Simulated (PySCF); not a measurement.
# Atomic charges by several schemes

Compound: Mo(C(OH)H)(CO)5, C₆H₂MoO₆ (singlet state).
Structure used (PBE0-D3(BJ)/def2-SVP), in Å, numbered top down from 1:
```xyz
15
C6H2MoO6 angstrom
Mo    -0.0423   -0.0515   -0.4273
C     -0.0256   -0.0618    1.6590
O      0.6441    0.7508    2.4444
H     -0.6096   -0.7906    2.2632
H      0.4999    0.5609    3.3838
C     -0.0771   -0.0808   -2.4929
O     -0.0934   -0.0942   -3.6364
C      2.0089   -0.0126   -0.4293
O      3.1512    0.0250   -0.4113
C     -2.0895   -0.0572   -0.3884
O     -3.2335   -0.0650   -0.3620
C     -0.0040    1.9971   -0.4081
O      0.0189    3.1399   -0.3898
C     -0.0760   -2.0959   -0.3937
O     -0.1048   -3.2399   -0.3670
```

Density: PBE0/pcSseg-1 (def2-TZVP on Mo) (PySCF); schemes: Mulliken and ESP-fitted. Geometry: PBE0-D3(BJ)/def2-SVP; no solvent, vibrations or thermal averaging. Atoms past krypton carry effective core potentials; spin–orbit coupling is left out.

Do the Mulliken and ESP-fitted schemes agree on where the charge is lowest?

All schemes agree: Mulliken Mo1 (-0.653); ESP-fitted Mo1 (-1.684).

For which atoms does the sign change between the 2 schemes (beyond +0.03 e in one, beyond −0.03 e in another)?

For none.

Give the atomic charges in each scheme.

In e:

| atom | environment | Mulliken | ESP-fitted |
| --- | --- | --- | --- |
| Mo1 | molybdenum bonded to 6 C | -0.653 | -1.684 |
| C2 | carbon bonded to Mo, O and H | +0.035 | +0.341 |
| O3 | oxygen bonded to C and H | -0.273 | -0.438 |
| H4 | hydrogen on C2 | +0.133 | +0.047 |
| H5 | hydrogen on O3 | +0.254 | +0.413 |
| C6 | carbon bonded to Mo and O | +0.316 | +0.483 |
| O7 | oxygen bonded to C | -0.217 | -0.252 |
| C8 | carbon bonded to Mo and O | +0.328 | +0.558 |
| O9 | oxygen bonded to C | -0.218 | -0.268 |
| C10 | carbon bonded to Mo and O | +0.317 | +0.539 |
| O11 | oxygen bonded to C | -0.223 | -0.276 |
| C12 | carbon bonded to Mo and O | +0.330 | +0.551 |
| O13 | oxygen bonded to C | -0.219 | -0.267 |
| C14 | carbon bonded to Mo and O | +0.315 | +0.524 |
| O15 | oxygen bonded to C | -0.224 | -0.273 |

Mean size of the charges over all atoms: ESP-fitted 0.461 e, Mulliken 0.270 e. Each set sums to the total charge, 0, to within 0.001 e. The Mulliken scheme counts on each atom the diagonal of the density matrix times the overlap matrix over that atom's basis functions. The ESP scheme is a least-squares fit of atom-centred charges to the potential on four shells outside the van der Waals surface, with the total charge fixed.

How many electrons does the Mulliken scheme count on O7?

Z − q = 8 − (-0.217) ≈ 8.218.

Sum the charges by element, for elements with more than one atom.

| element | atoms | Mulliken | ESP-fitted |
| --- | --- | --- | --- |
| C | 6 | +1.640 | +2.996 |
| O | 6 | -1.374 | -1.773 |
| H | 2 | +0.387 | +0.461 |

These values come from a run that also computed NMR shieldings. Time: 69 s of wall time (with the writing of density and orbital grids); peak memory 1.4 GiB. Hardware: Intel Xeon 6975P-C, one thread, on a shared host.
